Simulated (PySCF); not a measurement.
**Zn(C6F5)2: computed shieldings and shifts**

Zn(C6F5)2, C12F10Zn.

Bonds: Zn1-C2, Zn1-C13, C2-C3, C2-C11, C3-F4, C3-C5, C5-F6, C5-C7, C7-F8, C7-C9, C9-F10, C9-C11, C11-F12, C13-C14, C13-C22, C14-F15, C14-C16, C16-F17, C16-C18, C18-F19, C18-C20, C20-F21, C20-C22, C22-F23.

GIAO calculations in PySCF on the PBE0-D3(BJ)/def2-SVP structure: isolated species, non-relativistic, equivalent atoms averaged; basis pcSseg-1 (pcSseg-2 on Zn).

Q: Give the isotropic shieldings (ppm) with PBE0.

A: 
```tsv
atoms	environment	PBE0
Zn1	Zn bonded to 2 C	1623
F4/F12/F15/F23	fluorine bonded to C	300.2
F8/F19	fluorine bonded to C	332.9
F6/F10/F17/F21	fluorine bonded to C	345.0
C3/C11/C14/C22	carbon bonded to 2 C, F	28.5
C7/C18	carbon bonded to 2 C, F	33.4
C5/C9/C16/C20	carbon bonded to 2 C, F	40.1
C2/C13	carbon bonded to 2 C, Zn	72.7
HOMO–LUMO gap (eV)	–	6.19
```

Q: And the chemical shifts, against references computed in the same way?

A: 
```csv
atoms,"nucleus, reference",PBE0
F4/F12/F15/F23,"19F, CFCl3",-123.0
F8/F19,"19F, CFCl3",-155.7
F6/F10/F17/F21,"19F, CFCl3",-167.8
C3/C11/C14/C22,"13C, TMS",155.9
C7/C18,"13C, TMS",151.0
C5/C9/C16/C20,"13C, TMS",144.3
C2/C13,"13C, TMS",111.7
```

Unscaled 19F shifts against computed CFCl3 carry errors that often reach 10 to 50 ppm.

The PBE0/pcSseg-1 Zn:pcSseg-2 NMR shielding run behind this (23 atoms in its input) took 2.1 min of wall time on 2 threads of AMD EPYC 9R45, with a peak memory of 4.6 GiB. The host was shared with other jobs.
